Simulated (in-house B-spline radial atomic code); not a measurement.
wB97X excitations of neutral radium

Method: wB97X. Computed with an all-electron radial atomic-structure program (B-spline basis): linear response of the closed shell [Rn] 7s2 with the functional's adiabatic kernel; scalar-relativistic (spin-free one-electron X2C), finite nucleus, no spin-orbit coupling, no double excitations, S, P, D and F terms only; shells from n = 5 respond.

Spin-orbit coupling is strong here, so these LS terms don't match observed levels.

Command:
```bash
python run_td.py task.json out
```
Settings (radii: box in bohr, nucleus in fm):
```
Z                        88
electrons                88
configuration            [Rn] 7s2
hamiltonian              x2c
method                   wb97x
box_radius               75
rms_radius               5.7211
intervals                76
```

Time taken, with all properties: 6.2 s on 1 thread of Arm Neoverse N1, with other jobs on the host.

The lowest states, in the order of their Tamm-Dancoff energies; the method's threshold (minus the highest occupied level) is 5.212 eV. Labels give the largest channel, * marks a mixed state, and oscillator strengths are full-response dipole values. Measured ¹D terms are left out, since they can mix with doubly excited terms. Semilocal kernels can invert the small singlet-triplet splittings of Rydberg terms. Energies in eV:

| state | full response | Tamm-Dancoff | oscillator strength | measured (J-weighted term) |
| --- | --- | --- | --- | --- |
| 7s → 6d 3D | 2.149 | 2.181 | - | 1.769 |
| 7s → 7p 3P | ? | ? | - | ? |
| 7s → 6d 1D | ? | ? | - | - |
| 7s → 7p 1P | 2.753 | 2.879 | 2.05 | 2.568 |
| 7s → 8s 3S | 3.398 | 3.418 | - | 3.317 |
| 7s → 8s 1S | 3.607 | 3.625 | - | - |
| 7s → 8p 3P | 3.903 | 3.911 | - | 3.928 |
| 7s → 7d 3D | 3.970 | 3.982 | - | - |
| 7s → 7d 1D | 4.082 | 4.091 | - | - |
| 7s → 8p 1P | 4.120 | 4.138 | 0.094 | - |

**Question.** Where does 7s → 6d 1D lie?

**Answer.** At 2.432 eV in full response, 2.527 eV in Tamm-Dancoff.

**Question.** Where does 7s → 7p 3P lie?

**Answer.** At 2.398 eV in full response, 2.432 eV in Tamm-Dancoff; measured 1.908 eV.

**Question.** How large is the singlet-triplet splitting of 7s → 6d (D terms) in Tamm-Dancoff?

**Answer.** 0.346 eV, from the unrounded values.

**Question.** What polarisabilities and dispersion coefficient does the method give?

**Answer.** Dipole 223.3 bohr³, quadrupole 6120 bohr⁵, C6 4313 hartree·bohr⁶ for two such species. Recommended dipole value: 246 ± 4 bohr³ (Schwerdtfeger and Nagle, table of static dipole polarizabilities (2023 update)), which includes relativity and correlation.
